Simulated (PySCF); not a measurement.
Calculation: PBE-D3(BJ)/def2-TZVP // PBE0-D3(BJ)/def2-TZVP (PySCF 2.14.0). Isolated molecules, 0 K electronic values unless said otherwise. 

Reference species (SMILES): `[SiH3][C][SiH3]` (neutral, multiplicity 3).

The highest occupied spin orbital is -5.90 eV and the dipole moment is 0.00 D.

Changed species: `[AlH2][C][SiH3]` (X = AlH2, multiplicity 3; the reference has X = silyl, multiplicity 3).

Q: Give the shifts of the highest occupied spin orbital and dipole moment.

A: the highest occupied spin orbital goes up by 0.13 eV, to -5.77 eV; the dipole moment rises by 0.23 D, to 0.23 D.
